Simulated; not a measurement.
The geometry has C3v symmetry (within 0.05 Å) and had no frequency check at the DFT level, so a distortion to lower symmetry isn't ruled out.

Species: adamantane-like cage (HGe)3(trifluoromethylGe)O6 (charge 0, multiplicity 1).

Computed with PBE0-D3(BJ)/def2-SVP. No frequencies were computed at this level.

Input:
```yaml
crystal:
  periodic: [false, false, false]
  atoms:
    - { symbol: Ge, position_ang: [0.590701, 0.591137, 0.590466] }
    - { symbol: Ge, position_ang: [0.60004, -1.512723, -1.511524] }
    - { symbol: Ge, position_ang: [-1.512388, 0.599839, -1.512274] }
    - { symbol: Ge, position_ang: [-1.512277, -1.511681, 0.601216] }
    - { symbol: O, position_ang: [1.539025, -0.453831, -0.453782] }
    - { symbol: O, position_ang: [-0.453993, 1.539081, -0.454455] }
    - { symbol: O, position_ang: [-0.453792, -0.452996, 1.5394] }
    - { symbol: O, position_ang: [-2.439602, -0.452547, -0.45175] }
    - { symbol: O, position_ang: [-0.452369, -2.439505, -0.451312] }
    - { symbol: O, position_ang: [-0.452851, -0.45317, -2.439161] }
    - { symbol: H, position_ang: [1.463445, -2.364068, -2.362066] }
    - { symbol: H, position_ang: [-2.36344, 1.462835, -2.363543] }
    - { symbol: H, position_ang: [-2.363215, -2.362086, 1.4651] }
    - { symbol: C, position_ang: [1.744344, 1.744221, 1.742749] }
    - { symbol: F, position_ang: [2.437992, 2.611617, 1.013934] }
    - { symbol: F, position_ang: [2.611993, 1.015609, 2.43617] }
    - { symbol: F, position_ang: [1.016586, 2.438368, 2.610734] }
basis:
  gaussian: { orbitals: def2-svp }
hamiltonian:
  xc: pbe0
  dispersion: d3bj
relax:
  max_steps: 150
```

Output:

```
Functional definition: PBE0
2935 factors; integrals over basis functions are off by at most 2.1e-4 eV
mean field evaluation 1: about -247482.6616 eV, gradient 1.2e2 eV
mean field evaluation 2: about -247450.6809 eV, gradient 1.8e2 eV
mean field evaluation 4: about -247504.2091 eV, gradient 2.6e0 eV
mean field evaluation 8: about -247504.2986 eV, gradient 1.6e-1 eV
mean field evaluation 16: about -247504.2987 eV, gradient 7.1e-5 eV
mean field -247504.29866514 eV, -9095.6152115049 hartree, gradient 7.7e-6 eV, S^2 0.000000; 0 other end points of the search recorded, 0 dependent functions left out
reference -247504.29869982 eV, -9095.6152127792 hartree; 106, 106 occupied and 177, 177 virtual orbitals, 2935 factors
relax step   1: F+E_penalty+E_count = -247504.91243089 eV  Δ(F+E_penalty+E_count) = +0.000e0 eV  max|allowed force component| = 6.299e-1 eV/Å  Δτ_max = 0.0000 Å  (30 SCF iters, accepted)
these checks for a lower state are left out or cut short: starts, cluster_reference, orbital_swaps, neighbouring_geometries, increment
2935 factors; integrals over basis functions are off by at most 2.3e-4 eV
mean field -247504.41357407 eV, -9095.6194343302 hartree, gradient 2.5e-5 eV, S^2 0.000000; 0 other end points of the search recorded, 0 dependent functions left out
reference -247504.41360898 eV, -9095.6194356131 hartree; 106, 106 occupied and 177, 177 virtual orbitals, 2935 factors
relax step   2: F+E_penalty+E_count = -247505.02304724 eV  Δ(F+E_penalty+E_count) = -1.106e-1 eV  max|allowed force component| = 2.662e-1 eV/Å  Δτ_max = 0.0541 Å  (31 SCF iters, accepted)
these checks for a lower state are left out or cut short: starts, cluster_reference, orbital_swaps, neighbouring_geometries, increment
2935 factors; integrals over basis functions are off by at most 2.3e-4 eV
mean field evaluation 32: about -247504.4252 eV, gradient 2.4e-5 eV
mean field -247504.42524461 eV, -9095.6198632145 hartree, gradient 2.4e-5 eV, S^2 0.000000; 0 other end points of the search recorded, 0 dependent functions left out
reference -247504.42527953 eV, -9095.6198644977 hartree; 106, 106 occupied and 177, 177 virtual orbitals, 2935 factors
relax step   3: F+E_penalty+E_count = -247505.03327462 eV  Δ(F+E_penalty+E_count) = -1.023e-2 eV  max|allowed force component| = 1.409e-1 eV/Å  Δτ_max = 0.0356 Å  (30 SCF iters, accepted)
these checks for a lower state are left out or cut short: starts, cluster_reference, orbital_swaps, neighbouring_geometries, increment
2935 factors; integrals over basis functions are off by at most 2.3e-4 eV
mean field -247504.42611447 eV, -9095.6198951814 hartree, gradient 2.3e-5 eV, S^2 0.000000; 0 other end points of the search recorded, 0 dependent functions left out
reference -247504.42614938 eV, -9095.6198964643 hartree; 106, 106 occupied and 177, 177 virtual orbitals, 2935 factors
relax step   4: F+E_penalty+E_count = -247505.03424308 eV  Δ(F+E_penalty+E_count) = -9.685e-4 eV  max|allowed force component| = 1.925e-2 eV/Å  Δτ_max = 0.0251 Å  (31 SCF iters, accepted)
these checks for a lower state are left out or cut short: starts, cluster_reference, orbital_swaps, neighbouring_geometries, increment
2935 factors; integrals over basis functions are off by at most 2.3e-4 eV
mean field -247504.42636747 eV, -9095.6199044788 hartree, gradient 2.3e-5 eV, S^2 0.000000; 0 other end points of the search recorded, 0 dependent functions left out
reference -247504.42640238 eV, -9095.6199057619 hartree; 106, 106 occupied and 177, 177 virtual orbitals, 2935 factors
relax step   5: F+E_penalty+E_count = -247505.03442064 eV  Δ(F+E_penalty+E_count) = -1.776e-4 eV  max|allowed force component| = 4.476e-3 eV/Å  Δτ_max = 0.0170 Å  (32 SCF iters, accepted)
these checks for a lower state are left out or cut short: starts, cluster_reference, orbital_swaps, neighbouring_geometries, increment
2935 factors; integrals over basis functions are off by at most 2.3e-4 eV
mean field -247504.42648184 eV, -9095.6199086817 hartree, gradient 2.3e-5 eV, S^2 0.000000; 0 other end points of the search recorded, 0 dependent functions left out
reference -247504.42651675 eV, -9095.6199099648 hartree; 106, 106 occupied and 177, 177 virtual orbitals, 2935 factors
relax step   6: F+E_penalty+E_count = -247505.03448833 eV  Δ(F+E_penalty+E_count) = -6.770e-5 eV  max|allowed force component| = 1.061e-2 eV/Å  Δτ_max = 0.0219 Å  (32 SCF iters, accepted)
these checks for a lower state are left out or cut short: starts, cluster_reference, orbital_swaps, neighbouring_geometries, increment
2935 factors; integrals over basis functions are off by at most 2.3e-4 eV
mean field -247504.42648425 eV, -9095.6199087703 hartree, gradient 2.2e-5 eV, S^2 0.000000; 0 other end points of the search recorded, 0 dependent functions left out
reference -247504.42651916 eV, -9095.6199100534 hartree; 106, 106 occupied and 177, 177 virtual orbitals, 2935 factors
relax step   7: F+E_penalty+E_count = -247505.03450698 eV  Δ(F+E_penalty+E_count) = -1.864e-5 eV  max|allowed force component| = 6.852e-3 eV/Å  Δτ_max = 0.0064 Å  (24 SCF iters, accepted)
these checks for a lower state are left out or cut short: starts, cluster_reference, orbital_swaps, neighbouring_geometries, increment
2935 factors; integrals over basis functions are off by at most 2.3e-4 eV
mean field evaluation 64: about -247504.4262 eV, gradient 2.7e-4 eV
mean field -247504.42616938 eV, -9095.6198971992 hartree, gradient 2.3e-5 eV, S^2 0.000000; 0 other end points of the search recorded, 0 dependent functions left out
reference -247504.42620429 eV, -9095.6198984820 hartree; 106, 106 occupied and 177, 177 virtual orbitals, 2935 factors
relax step   8: F+E_penalty+E_count = -247505.03418910 eV  Δ(F+E_penalty+E_count) = +3.179e-4 eV  max|allowed force component| = 3.201e-2 eV/Å  Δτ_max = 0.0186 Å  (32 SCF iters, rejected (line search))
relax step   9: F+E_penalty+E_count = -247505.03450698 eV  Δ(F+E_penalty+E_count) = +0.000e0 eV  max|allowed force component| = 6.852e-3 eV/Å  Δτ_max = 0.0000 Å  (24 SCF iters, accepted)
2935 factors; integrals over basis functions are off by at most 2.3e-4 eV
mean field -247504.42648425 eV, -9095.6199087703 hartree, gradient 2.2e-5 eV, S^2 0.000000; 1 other end points of the search recorded, 0 dependent functions left out
reference -247504.42651916 eV, -9095.6199100534 hartree; 106, 106 occupied and 177, 177 virtual orbitals, 2935 factors
Total energy: -247505.03454189 eV, -9095.6422544766 hartree
Atom 0 at     0.604692     0.604770     0.604240 Å, force    -0.000391    -0.000367    -0.000375 eV/Å
Atom 1 at     0.622560    -1.516062    -1.532989 Å, force    -0.003746    -0.001673    -0.001365 eV/Å
Atom 2 at    -1.533693     0.622483    -1.515425 Å, force    -0.001354    -0.003744    -0.001659 eV/Å
Atom 3 at    -1.515461    -1.533116     0.623788 Å, force    -0.001691    -0.001338    -0.003744 eV/Å
Atom 4 at     1.559808    -0.442600    -0.459271 Å, force     0.001931     0.002845     0.002571 eV/Å
Atom 5 at    -0.459165     1.559820    -0.442836 Å, force     0.002564     0.001921     0.002837 eV/Å
Atom 6 at    -0.442120    -0.458528     1.560196 Å, force     0.002846     0.002560     0.001922 eV/Å
Atom 7 at    -2.451176    -0.455151    -0.437766 Å, force     0.001198     0.000323     0.000518 eV/Å
Atom 8 at    -0.438622    -2.451193    -0.454150 Å, force     0.000523     0.001187     0.000326 eV/Å
Atom 9 at    -0.455632    -0.439256    -2.450814 Å, force     0.000332     0.000515     0.001198 eV/Å
Atom 10 at     1.497950    -2.384130    -2.415093 Å, force     0.000728    -0.000133    -0.000216 eV/Å
Atom 11 at    -2.416069     1.497815    -2.383272 Å, force    -0.000224     0.000721    -0.000144 eV/Å
Atom 12 at    -2.383047    -2.415002     1.499872 Å, force    -0.000137    -0.000224     0.000723 eV/Å
Atom 13 at     1.749190     1.749224     1.747697 Å, force    -0.000396    -0.000342    -0.000353 eV/Å
Atom 14 at     2.517956     2.539542     1.000814 Å, force    -0.004238    -0.004805     0.006830 eV/Å
Atom 15 at     2.539973     1.003025     2.516646 Å, force    -0.004796     0.006811    -0.004244 eV/Å
Atom 16 at     1.003055     2.518458     2.538265 Å, force     0.006852    -0.004258    -0.004825 eV/Å
Dipole moment:    -0.246872    -0.246884    -0.246667 e Å
```

Cost: around 12 core-minutes (rough).
